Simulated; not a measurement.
A set of 12 reactions (redistribution), with CCSD(T)/CBS values in kJ/mol:

| reaction | ΔE |
| --- | --- |
| `C=C[SiH2]BC` + `NBF` → `C=C[SiH2]BF` + `CBN` | 2.4 |
| `C[SiH2][SiH2]F` + `C[NH][Ga]([F])[Cl]` → `CN[SiH2]F` + `C[SiH2][Ga]([F])[Cl]` | -75.2 |
| `C[N](C)[Sn][NH2]` + `N[Si]F` → `[NH2][Sn][NH2]` + `CN(C)[Si]F` | -5.4 |
| `C[SiH2]C(N)O` + `O=[CH][InH2]` → `C[SiH2]C=O` + `N[CH](O)[InH2]` | -0.3 |
| `C=C[SiH2]BC` + `[SiH3]S` → `CB[SiH3]` + `C=CS[SiH3]` | 38.7 |
| `C=N[SiH2][SeH]` + `[CH3][GeH2][C](=O)O` → `O=C(O)[SiH2][SeH]` + `C=[N][GeH2][CH3]` | 41.2 |
| `BC[SiH2]SC` + `N[SiH2]I` → `CS[SiH2][SiH2]N` + `BCI` | 134.2 |
| `C=C[SiH2]BC` + `[NH2][Ge]([OH])([F])[Cl]` → `C=C[SiH2]BF` + `[CH3][Ge]([NH2])([OH])[Cl]` | -66.0 |
| `C[N](C)[Sn][NH2]` + `[F][Zn][N]([SiH3])[SiH3]` → `[NH2][Sn][N]([SiH3])[SiH3]` + `C[N](C)[Zn][F]` | 13.5 |
| `BC[SiH2]SC` + `[OH][Ti]([OH])([Cl])[Cl]` → `BC[SiH2]O` + `C[S][Ti]([OH])([Cl])[Cl]` | -9.9 |
| `BC[SiH2]SC` + `CB(N)[SiH3]` → `BC[SiH2][SiH3]` + `CSB(C)N` | -20.5 |
| `C[O][Zr]([Cl])([Cl])[Cl]` + `C[NH][Zr]([OH])([F])[Cl]` → `C[NH][Zr]([Cl])([Cl])[O]C` + `[OH][Zr]([F])([Cl])[Cl]` | -1.4 |

Gas-phase electronic energies from the program, PBE0-D4/def2-TZVP geometries. CCSD(T)/CBS adds triple-zeta CCSD(T) − MP2 to the extrapolated MP2 energy (def2 sets, frozen cores). This one scheme is used for every species. Functionals use def2-TZVPP. B3LYP here is the variant with VWN-RPA as its local correlation; programs differ in this. def2 core potentials past Kr. For Ga, Ge, I, In, Se, Sn, Ti, Zr outer-core shells are correlated without core-valence functions, which leaves a few kJ/mol of doubt a bond. Scalar relativity is left out up to krypton. One conformer a species, not always the lowest. Close contacts that the SMILES don't draw, and that count in the energies: S···B 2.10 Å in `BC[SiH2]SC`; I···B 2.50 Å in `BCI`.

**Question.** Give the mean, mean absolute and largest difference (level minus CCSD(T)/CBS, kJ/mol) for: PBE-D4, r2SCAN-D4, PBE0-D4, B3LYP-D4, ωB97X-V, PBE, r2SCAN, PBE0, B3LYP, MP2/def2-TZVPP, CCSD/def2-TZVPP, CCSD(T)/def2-TZVPP, MP2/CBS(def2), CCSD/CBS(def2). (Best estimate.)

**Answer.** The program gave:
```json
{"level": "PBE-D4", "mean": "3.2", "mean absolute": "6.0", "largest": "29.1"}
{"level": "r2SCAN-D4", "mean": "2.9", "mean absolute": "4.9", "largest": "14.0"}
{"level": "PBE0-D4", "mean": "3.3", "mean absolute": "5.4", "largest": "23.8"}
{"level": "B3LYP-D4", "mean": "-1.9", "mean absolute": "3.3", "largest": "-7.1"}
{"level": "ωB97X-V", "mean": "1.6", "mean absolute": "3.6", "largest": "16.0"}
{"level": "PBE", "mean": "2.4", "mean absolute": "5.4", "largest": "25.5"}
{"level": "r2SCAN", "mean": "2.7", "mean absolute": "4.8", "largest": "13.4"}
{"level": "PBE0", "mean": "2.7", "mean absolute": "4.8", "largest": "21.0"}
{"level": "B3LYP", "mean": "-3.1", "mean absolute": "4.3", "largest": "-12.2"}
{"level": "MP2/def2-TZVPP", "mean": "1.6", "mean absolute": "2.5", "largest": "13.4"}
{"level": "CCSD/def2-TZVPP", "mean": "-0.3", "mean absolute": "2.2", "largest": "-8.5"}
{"level": "CCSD(T)/def2-TZVPP", "mean": "0.2", "mean absolute": "1.2", "largest": "3.6"}
{"level": "MP2/CBS(def2)", "mean": "1.4", "mean absolute": "3.4", "largest": "15.8"}
{"level": "CCSD/CBS(def2)", "mean": "-0.4", "mean absolute": "1.3", "largest": "-6.9"}
```

The largest T1 diagnostic in the set is 0.025, for `C[S][Ti]([OH])([Cl])[Cl]` (customary mark 0.02).

CCSD(T)/CBS is a level of theory with its own doubt, and the functionals carry their triple-zeta basis error, so these figures describe this set and don't rank the functionals.

Wall-clock times of runs on species here (5 to 14 atoms): PBE-D4/def2-TZVPP single point (42 runs), 0.45 to 10 s each on 2 to 4 threads, plus one NVIDIA H100 GPU for 4 of the runs; PBE0-D4/def2-TZVPP single point (42 runs), 0.45 to 8.5 s each on 2 to 4 threads, plus one NVIDIA H100 GPU for 4 of the runs; B3LYP-D4/def2-TZVPP single point (42 runs), 0.6 to 13 s each on 2 to 4 threads, plus one NVIDIA H100 GPU for 4 of the runs; wB97X-V/def2-TZVPP single point (42 runs), 1.1 to 18 s each on 2 to 4 threads, plus one NVIDIA H100 GPU for 4 of the runs; CCSD(T)/def2-TZVPP single point (40 runs), 3.1 s to 13 min each on 2 to 4 threads, plus one NVIDIA H100 GPU for 7 of the runs; PBE0-D4/def2-TZVP vibrational analysis (35 runs), 11 s to 4.8 min each on 2 to 4 threads, plus one NVIDIA H100 GPU for 3 of the runs. They ran on various AMD EPYC, Arm Neoverse and Intel Xeon processors (where recorded). Some hosts and some GPUs were shared, and the program was a development build.
